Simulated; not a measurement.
# Relative energies of C5H8O2 isomers

3 of its isomers, all singlets with charge 0: A = methyl crotonate `C/C=C/C(=O)OC`; B = delta-valerolactone `O=C1CCCCO1`; C = `CC1CCC(=O)O1`.

Shapes, held fixed at every level: PBE0-D4/def2-TZVP. Flexible molecules stand in one conformer, not always the lowest. Programs: an electronic-structure code.

Electronic energies in kJ/mol, without zero-point or thermal terms.

```
               level                    kind  B − A  C − A
       HF/def2-TZVPP            Hartree–Fock  -31.8  -54.4
r2SCAN-D4/def2-TZVPP                meta-GGA  -46.5  -70.9
  wB97X-V/def2-TZVPP  range-separated hybrid  -60.8  -84.5
        MP2/def2-SVP     perturbation theory  -55.4  -79.8
      MP2/def2-TZVPP     perturbation theory  -54.7  -81.3
       CCSD/def2-SVP   coupled cluster or CI  -50.0  -72.5
     CCSD/def2-TZVPP   coupled cluster or CI  -50.3  -74.8
CCSD(T)/CBS estimate   coupled cluster or CI  -49.1  -73.3
```

The highest level, CCSD(T)/CBS estimate, puts C lowest of these. All levels agree on that. The B − A difference spans -60.8 to -31.8 kJ/mol over the levels. The CBS estimate extrapolates MP2 from def2-TZVPP and def2-QZVPP and adds CCSD(T) − MP2 in the triple-zeta set, cores frozen.

Run times: 15 of the runs behind this (inputs of 15 atoms) took 3.1 s to 8.8 min of wall time each (median 7 s), on 2 to 8 threads of AMD EPYC 7R13 or Arm Neoverse V1, plus one NVIDIA H100 GPU for 10 of the runs. The hosts and some GPUs were shared with other jobs. The program was a development build.
